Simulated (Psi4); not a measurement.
Here is a job for Psi4.
```
memory 2 GB

molecule {
-1 1
  C     0.01018319   -0.00657116    0.53245374
  F    -0.01807559    1.27792011   -0.10226750
  F     1.11097537   -0.62281319   -0.14731810
  F    -1.09968858   -0.65072614   -0.10538356
}

set basis sto-3g

energy('pbe')
print_variables()
```

Q: Predict the total energy from PBE/STO-3G in Psi4.

A: -332.262877 Ha

Q: Give the nuclear repulsion energy at the level PBE/STO-3G.

A: 117.9748 Eh

Q: What number of basis functions does PBE/STO-3G give?

A: 20

A gas-phase anion may not be bound at this level; its values then depend on the basis.
